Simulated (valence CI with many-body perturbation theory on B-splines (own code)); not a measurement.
# Forbidden lines of Mt²⁶⁺

Method: valence CI with perturbative core correlation (CI+MBPT): five valence electrons over a frozen Dirac-Fock core [Xe] 4f14 5d10, a basis of 7 s, 7 p, 7 d, 7 f, 4 g, 2 h functions for each j, with the one-electron correlation potential Σ1 (screened to all orders), the two-electron term Σ2, the three-electron term Σ3, Breit, model QED; selected single and double excitations, second order for the rest (own B-spline code, finite nucleus).

No measured spectrum was set against this ion. As an estimate, large intervals hold to a few tenths of a per cent, small ones and those within an open d or f shell to about a per cent. Core correlation moves these levels by up to 28000 cm⁻¹, and in measured spectra 5 to 20 % of such shifts remained as error; rates that hang on mixing are uncertain with them. Among the levels kept, up to 400 cm⁻¹ of a level comes from second order outside the variational space, and about a tenth of that is noise between levels of different J, which matters for small intervals. The start configuration was taken from a lighter ion of the sequence.

Lines 51 to 76 of 76 in falling wavelength, among levels below 112150 cm⁻¹, chosen from the decays that carry over 1 % of a level's rate. Wavelengths and rates use the calculated energies. Weak lines are less certain than strong ones. Lines between different terms over intervals too small for the method are left out, as are lines whose strength nearly cancels. The highest levels of a list are the least certain.

Levels are named by their leading jj configuration (3d3/2^4 stands for four electrons in 3d with j = 3/2), which in mixed levels can hold well under half, so a name can repeat and another be missing. Letters in brackets count levels of one name in rising energy.

```tsv
λ vac (nm)	Upper	Lower	Type	A (s⁻¹)	Branch %
196.7	(5f5/2^3 5f7/2 6s) J=3/2 [b]	(5f5/2^4 6s) J=5/2	M1	1.34e+03	6.0
195.9	(5f5/2^2 5f7/2 6s^2) J=5/2 [b]	(5f5/2^3 6s^2) J=5/2	M1	1.25e+03	16.7
194.6	(5f5/2^2 5f7/2 6s^2) J=3/2 [b]	(5f5/2^3 6s^2) J=5/2	M1	7.27e+02	2.5
184.1	(5f5/2^3 5f7/2 6s) J=9/2 [b]	(5f5/2^4 6s) J=9/2	M1	1.79e+03	64.1
180.8	(5f5/2^3 5f7/2 6s) J=5/2 [d]	(5f5/2^4 6s) J=5/2	M1	1.15e+03	2.0
174.5	(5f5/2^3 5f7/2 6s) J=7/2 [a]	(5f5/2^4 6s) J=7/2	M1	2.03e+03	87.1
173.0	(5f5/2^3 5f7/2 6s) J=11/2 [b]	(5f5/2^4 6s) J=9/2	M1	6.66e+02	26.2
167.6	(5f5/2^3 5f7/2 6s) J=5/2 [d]	(5f5/2^4 6s) J=3/2	M1	1.94e+03	3.5
166.4	(5f5/2 5f7/2^2 6s^2) J=13/2	(5f5/2^2 5f7/2 6s^2) J=11/2 [a]	M1	5.18e+03	83.0
161.9	(5f5/2^2 5f7/2 6s^2) J=9/2 [a]	(5f5/2^3 6s^2) J=9/2	M1	2.21e+03	46.2
159.9	(5f5/2^3 5f7/2 6s) J=5/2 [a]	(5f5/2^4 6s) J=7/2	M1	5.35e+02	9.1
158.8	(5f5/2^3 5f7/2 6s) J=3/2 [c]	(5f5/2^4 6s) J=3/2	M1	1.01e+03	5.9
153.9	(5f5/2^2 5f7/2 6s^2) J=5/2 [b]	(5f5/2^3 6s^2) J=3/2	M1	9.78e+02	13.0
153.3	(5f5/2^2 5f7/2 6s^2) J=1/2	(5f5/2^3 6s^2) J=3/2	M1	1.61e+03	9.8
152.5	(5f5/2^3 5f7/2 6s) J=7/2 [c]	(5f5/2^4 6s) J=9/2	M1	1.25e+03	25.0
149.3	(5f5/2^3 5f7/2 6s) J=9/2 [b]	(5f5/2^4 6s) J=7/2	M1	6.48e+02	23.1
148.2	(5f5/2^3 5f7/2 6s) J=7/2 [b]	(5f5/2^4 6s) J=7/2	M1	8.17e+01	3.2
143.8	(5f5/2^3 5f7/2 6s) J=3/2 [d]	(5f5/2^4 6s) J=5/2	M1	1.52e+02	3.5
143.7	(5f5/2^3 5f7/2 6s) J=5/2 [b]	(5f5/2^4 6s) J=7/2	M1	2.62e+01	1.3
139.3	(5f5/2^2 5f7/2 6s^2) J=7/2 [a]	(5f5/2^3 6s^2) J=9/2	M1	5.09e+02	3.5
129.8	(5f5/2^3 5f7/2 6s) J=9/2 [c]	(5f5/2^4 6s) J=9/2	M1	1.56e+02	2.3
127.8	(5f5/2^3 5f7/2 6s) J=7/2 [c]	(5f5/2^4 6s) J=7/2	M1	7.04e+02	14.1
111.5	(5f5/2^3 5f7/2 6s) J=9/2 [c]	(5f5/2^4 6s) J=7/2	M1	1.31e+02	2.0
110.4	(5f5/2^3 5f7/2 6s) J=9/2 [d]	(5f5/2^4 6s) J=7/2	M1	2.78e+02	4.6
109.9	(5f5/2^2 5f7/2 6s^2) J=11/2 [b]	(5f5/2^3 6s^2) J=9/2	M1	1.13e+02	3.9
102.7	(5f5/2^2 5f7/2 6s^2) J=9/2 [b]	(5f5/2^3 6s^2) J=9/2	M1	4.79e+01	1.0
```

Time and hardware: the calculation behind this took 27 min on one thread of Arm Neoverse V1. The host was shared, so the time is rough.
